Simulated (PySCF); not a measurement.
H₃NZn. Atoms are numbered in the order given.

```xyz
5

Zn    -0.3961     0.0054     0.0000
H     -1.9190    -0.0249     0.0000
N      1.4188    -0.0783     0.0000
H      1.9348     0.2052     0.8194
H      1.9348     0.2052    -0.8194
```
Charge 0, spin multiplicity 1.

Coordinates come from a PBE0-D3(BJ)/def2-TZVP optimisation.

The numbers are results of CAM-B3LYP/def2-TZVPD in PySCF, not measurements.

Mulliken values depend strongly on the basis, most of all with diffuse functions as here. ESP charges are fitted to the potential on shells at 1.4 to 2.0 van der Waals radii. Atomic charges (e):

```tsv
atom	meta-Löwdin	Mulliken	IAO	ESP fit
Zn1	1.03	-0.03	1.17	…
H2	-0.40	0.07	-0.46	…
N3	-1.04	-0.43	-1.22	…
H4	0.20	0.20	0.25	…
H5	0.20	0.20	0.25	…
```

**Question.** Fill in the missing entries. (The exact figures need the calculation; the answer reports its results.)

**Answer.** 
- Zn1, ESP fit: 0.73
- H2, ESP fit: -0.32
- N3, ESP fit: -1.04
- H4, ESP fit: 0.31
- H5, ESP fit: 0.31
